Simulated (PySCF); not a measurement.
C3H3N2, doublet (typed; the unrestricted solution is spin-contaminated), at the geometry optimised at the base level. Base run: HF/3-21G, frequencies (PySCF).

Input for PySCF:
```python
from pyscf import gto, scf
from pyscf.hessian import thermo

mol = gto.M(
    atom='''
C    -0.985656   -0.495154    0.374317
C    -0.765398    0.772729   -0.416972
N     0.530409    0.913942   -0.597365
C     1.114749   -0.176709    0.027155
N     0.192946   -1.028607    0.614986
H    -1.909992   -0.913210    0.697039
H    -1.498830    1.453573   -0.780077
H     2.163169   -0.342903    0.052694
''',
    basis='3-21g',
    charge=0,
    spin=1,
    verbose=3,
)

mf = scf.UHF(mol)
mf.kernel()
hess = mf.Hessian().kernel()
freq = thermo.harmonic_analysis(mf.mol, hess)
thermo.dump_normal_mode(mf.mol, freq)
th = thermo.thermo(mf, freq['freq_au'], 298.15, 101325)
thermo.dump_thermo(mf.mol, th)
```

The base run was repeated with changes; each row names its change, and settings that it needs were set with it.

| change | lowest frequency (cm⁻¹, imaginary negative) | highest frequency (cm⁻¹) | ZPE (kcal/mol) | G - E (kcal/mol) | S (cal/mol/K) | symmetry number |
|---|---|---|---|---|---|---|
| base | 608 | 3485 | 37.30 | 20.48 | 65.9 | 1 |
| temperature (K) = 200 | 608 | 3485 | 37.30 | 26.72 | 61.2 | 1 |
| basis, same geometry = cc-pVDZ | 574 | 3579 | 37.14 | 20.28 | 66.3 | 1 |
| pressure (Pa) = 100 | 608 | 3485 | 37.30 | 16.38 | 79.7 | 1 |
| geometry = optimised, then displaced by 0.05 Å | -1046 | 4549 | 34.07 | 17.14 | 66.9 | 1 |
| basis, same geometry = STO-3G | 458 | 3963 | 39.03 | 22.06 | 67.4 | 1 |
| rotations projected out = off | -1 | 3485 | 37.30 | 16.87 | 80.0 | 1 |
| temperature (K) = 1500 | 608 | 3485 | 37.30 | -88.22 | 109.8 | 1 |
| geometry = the start, not optimised at this level | 606 | 3400 | 38.19 | 21.41 | 65.6 | 1 |

Harmonic values, unscaled, for an ideal gas; the base geometry was optimised at the base level, and rows that don't name a geometry use it. That geometry (the imidazolyl radical) is C2v to within small numerical deviations, so its true symmetry number is 2. PySCF took 1 from the unsymmetrised coordinates, so in the rows at this geometry S is too high by R ln 2 and G - E too low by RT ln 2.

Open shells are given as the SCF converged; they aren't shown to be the lowest states, and a large step between rows can be another state.
